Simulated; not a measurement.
Values are calculated unless marked as measured or tabulated.
Fm0.25+, configuration [Xe] 4f14 5d9.75 5f12 6s2 6p6 7s2 (fractional occupations, a model configuration).

Code: a radial shooting solver on a logarithmic mesh with Libxc functionals. Model: scalar-relativistic Kohn-Sham, r2SCAN, spin-unpolarised, spherical densities, finite nucleus; meta-GGA in the generalised Kohn-Sham scheme; Fermi nuclear charge, rms radius 5.89 fm (estimated from 0.836 A^(1/3) + 0.57 fm).

Energy parts (eV):
part                       energy
total                  -944115.09
kinetic                1153630.07
electron-nucleus      -2429767.77
Hartree                 346997.11
exchange-correlation    -14974.50

Orbitals (lengths in bohr, moments of r in powers of bohr; <r^-3> diverges for s and p1/2):
[
 {"orbital": "1s", "occ.": "2", "eigenvalue (eV)": "-142715.6", "<1/r>": "143.7", "<r^-3>": "-", "<r>": "0.01200"},
 {"orbital": "2s", "occ.": "2", "eigenvalue (eV)": "-27620.59", "<1/r>": "33.97", "<r^-3>": "-", "<r>": "0.05031"},
 {"orbital": "2p", "occ.": "6", "eigenvalue (eV)": "-22200.02", "<1/r>": "26.92", "<r^-3>": "68370", "<r>": "0.04811"},
 {"orbital": "3s", "occ.": "2", "eigenvalue (eV)": "-7173.725", "<1/r>": "12.41", "<r^-3>": "-", "<r>": "0.1301"},
 {"orbital": "3p", "occ.": "6", "eigenvalue (eV)": "-5693.165", "<1/r>": "10.46", "<r^-3>": "17180", "<r>": "0.1363"},
 {"orbital": "3d", "occ.": "10", "eigenvalue (eV)": "-4567.299", "<1/r>": "9.591", "<r^-3>": "1749", "<r>": "0.1247"},
 {"orbital": "4s", "occ.": "2", "eigenvalue (eV)": "-1924.163", "<1/r>": "5.435", "<r^-3>": "-", "<r>": "0.2793"},
 {"orbital": "4p", "occ.": "6", "eigenvalue (eV)": "-1440.974", "<1/r>": "4.673", "<r^-3>": "4723", "<r>": "0.3043"},
 {"orbital": "4d", "occ.": "10", "eigenvalue (eV)": "-1009.752", "<1/r>": "4.212", "<r^-3>": "446.1", "<r>": "0.3147"},
 {"orbital": "4f", "occ.": "14", "eigenvalue (eV)": "-574.3209", "<1/r>": "3.868", "<r^-3>": "102.7", "<r>": "0.3047"},
 {"orbital": "5s", "occ.": "2", "eigenvalue (eV)": "-445.0794", "<1/r>": "2.502", "<r^-3>": "-", "<r>": "0.5686"},
 {"orbital": "5p", "occ.": "6", "eigenvalue (eV)": "-291.0113", "<1/r>": "2.129", "<r^-3>": "1203", "<r>": "0.6440"},
 {"orbital": "5d", "occ.": "9.75", "eigenvalue (eV)": "-142.9892", "<1/r>": "1.793", "<r^-3>": "96.17", "<r>": "0.7430"},
 {"orbital": "6s", "occ.": "2", "eigenvalue (eV)": "-64.2361", "<1/r>": "1.061", "<r^-3>": "-", "<r>": "1.254"},
 {"orbital": "6p", "occ.": "6", "eigenvalue (eV)": "-28.5120", "<1/r>": "0.8109", "<r^-3>": "178.8", "<r>": "1.595"},
 {"orbital": "5f", "occ.": "12", "eigenvalue (eV)": "-8.3343", "<1/r>": "1.225", "<r^-3>": "11.63", "<r>": "1.100"},
 {"orbital": "7s", "occ.": "2", "eigenvalue (eV)": "-5.7261", "<1/r>": "0.3335", "<r^-3>": "-", "<r>": "3.723"}
]

The highest occupied level is 7s at -5.726 eV. The electron density at the nucleus is 1.368e+07 e/bohr^3 (large components only). Summed over all electrons, <r^2> = 83.64 bohr^2, which gives a Langevin (diamagnetic) susceptibility term of -66.2 x 10^-6 cm^3/mol. The density falls to 0.001 e/bohr^3 at r = 4.96 bohr.

The calculation behind this took 0.36 s of wall time on one thread (processor not recorded).
